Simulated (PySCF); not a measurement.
# [AcH4]-: from structure and modes to constants

Level of theory: PySCF, PBE0, basis Ac Stuttgart RSC 1997 with ECP60, H def2-TZVP (scalar-relativistic core potentials, no spin–orbit coupling, density fitting).

The singlet minimum has Td symmetry. Masses (u): Ac 227.02775, H 1.00782.

```xyz
5
charge -1 multiplicity 1, angstrom
Ac    0.0000    0.0000    0.0000
H    -1.3270   -1.3270    1.3270
H     1.3270   -1.3270   -1.3270
H    -1.3270    1.3270   -1.3270
H     1.3270    1.3270    1.3270
```

Harmonic wavenumbers (cm⁻¹): 398.3 (t2, ×3), 465.3 (e, ×2), 1103.3 (t2, ×3), 1216.9 (a1, ×1).

Problem. Find the principal moments of inertia and the rotational constants. What kind of rotor is it?

Solution. About the centre of mass I = 14.198, 14.198, 14.198 u Å². With B = 16.8576/I this gives 1.187, 1.187, 1.187 cm⁻¹. The molecule is a spherical top.

Problem. What is the harmonic zero-point energy?

Solution. Half the sum of all 9 wavenumbers, 6652/2 = 3326 cm⁻¹, which is 39.8 kJ/mol (1 cm⁻¹ = 0.0119627 kJ/mol).

Problem. Find the vibrational entropy and heat capacity at 298.15 K.

Solution. With u = 1.43878 ω/T, each mode gives S = R[u/(eᵘ−1) − ln(1−e⁻ᵘ)] and C = R u² eᵘ/(eᵘ−1)².
```
   ω (cm⁻¹)      u  S (J/(mol K))  C (J/(mol K))
 398.3 (×3)  1.922           4.05           6.17
 465.3 (×2)  2.245           3.14           5.55
1103.3 (×3)  5.324           0.26           1.16
     1216.9  5.872           0.16           0.81
```
The sums over all modes are S = 19.4 and C = 33.9 J/(mol K); the softest mode gives 21 % of the entropy (each member, where degenerate).

Problem. Give the standard entropy (298.15 K, 1 bar) by its translational, rotational, vibrational and spin parts, and Cp.

Solution. Sackur–Tetrode with M = 231.06 u gives 176.7; rotation with symmetry number 12 gives 61.0; vibration 19.4; spin R ln 1 = 0.0. The total is 257.1 J/(mol K), and Cp = 4 R + 33.9 = 67.2 J/(mol K).

This need not be the most stable arrangement of these atoms. The lowest empty level of this anion is unbound, so it and the gap depend on the basis. The basis has no diffuse functions, which an anion would want. No spin–orbit coupling is included, which matters more the heavier the element.

Timing: the PySCF run behind this (5 atoms in its input) took 28 s on 4 threads of AMD EPYC 7B13 (Zen 3). The host was shared, so the time is rough.
